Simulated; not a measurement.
Reaction (ligand exchange at the Si–N bond): `[SiH3][NH][GeH3]` + `C=C(N)Br` → `C=C(Br)N[SiH3]` + `[NH2][GeH3]`

Program: an electronic-structure code. Geometries: PBE0-D4/def2-TZVP. ΔE: electronic, gas phase. CCSD(T)/CBS is the MP2 limit (def2-TZVPP, def2-QZVPP) plus CCSD(T) − MP2 in def2-TZVPP, frozen cores. Functionals use def2-TZVPP. B3LYP here is the variant with VWN-RPA as its local correlation; programs differ in this. For Br, Ge outer-core shells are correlated without core-valence functions, which leaves a few kJ/mol of doubt a bond. Scalar relativity is left out up to krypton. Each species was taken in one conformer, which may not be the lowest.

`[SiH3][NH][GeH3]`:

Cartesian coordinates in Å:
```
Si 0.378 0.753 1.341
N 0.315 0.477 -0.354
Ge -0.518 -0.908 -1.232
H -0.813 0.096 1.941
H 0.352 2.213 1.628
H 1.592 0.198 2.008
H 0.953 1.007 -0.929
H -1.665 -1.376 -0.327
H 0.451 -2.079 -1.499
H -1.046 -0.381 -2.577
```

`C=C(N)Br`:

Cartesian coordinates in Å:
```
C -0.860 -0.664 -0.555
C 0.107 -0.219 0.240
N 0.898 0.893 0.061
Br 0.608 -1.206 1.780
H -1.352 -1.605 -0.370
H -1.157 -0.085 -1.422
H 1.197 1.352 0.906
H 0.558 1.534 -0.641
```

`C=C(Br)N[SiH3]`:

Z-matrix (Å, degrees):
```
Si
N 1 1.738
H 1 1.486 2 111.8
H 1 1.484 2 110.1 3 120.4
H 1 1.482 2 105.1 3 -119.5
C 2 1.373 1 124.6 3 -63.7
H 2 1.006 1 120.0 3 114.0
Br 6 1.901 2 113.2 1 -170.1
C 6 1.330 2 127.1 1 8.5
H 9 1.085 6 120.3 2 3.7
H 9 1.078 6 121.5 2 -176.4
```

`[NH2][GeH3]`:

Cartesian coordinates in Å:
```
N -0.087 0.868 0.768
Ge 0.215 -0.537 -0.386
H -0.240 1.751 0.301
H -0.859 0.711 1.402
H 0.474 -1.778 0.482
H -0.957 -0.840 -1.350
H 1.455 -0.175 -1.216
```

```csv
level,ΔE (kJ/mol)
PBE-D4,3.2
PBE0-D4,5.0
B3LYP-D4,4.0
B2PLYP,5.4
r2SCAN,5.4
HF/def2-TZVPP,11.4
SCS-MP2/def2-QZVPP,4.9
MP2/CBS(def2),3.2
```

(1) What does CCSD(T)/CBS give? (An estimate is asked.)

Largest T1 diagnostic among the species: 0.011.

Results:

(1) Computed: +4.3 kJ/mol. The listed levels differ from it by -1.1, 0.7, -0.3, 1.1, 1.1, 7.1, 0.6, -1.1 kJ/mol.

In def2-TZVPP, CCSD(T) changes the Hartree–Fock value by −6.4 kJ/mol (the triples alone add −1.2 kJ/mol) and MP2 changes it by −7.6 kJ/mol.

CCSD(T)/CBS has its own doubt, a few kJ/mol and more with outer-core shells, so smaller differences from it don't rank the levels.

Wall-clock times of runs on species here (7 to 11 atoms): PBE-D4/def2-TZVPP single point (4 runs), 1.2 to 3.4 s each on 2 to 4 threads; PBE0-D4/def2-TZVPP single point (4 runs), 1.4 to 4.9 s each on 2 to 4 threads; B3LYP-D4/def2-TZVPP single point (4 runs), 1.9 to 8 s each on 2 to 4 threads; PBE0-D4/def2-TZVP relaxation (4 runs), 9 to 86 s each on 2 to 4 threads; CCSD(T)/def2-TZVPP single point (4 runs), 19 s to 5.9 min each on 2 to 4 threads; PBE0-D4/def2-TZVP vibrational analysis (3 runs), 38 s to 2.6 min each on 2 threads. The processor was Arm Neoverse V1 (where recorded). Some hosts were shared, and the program was a development build.
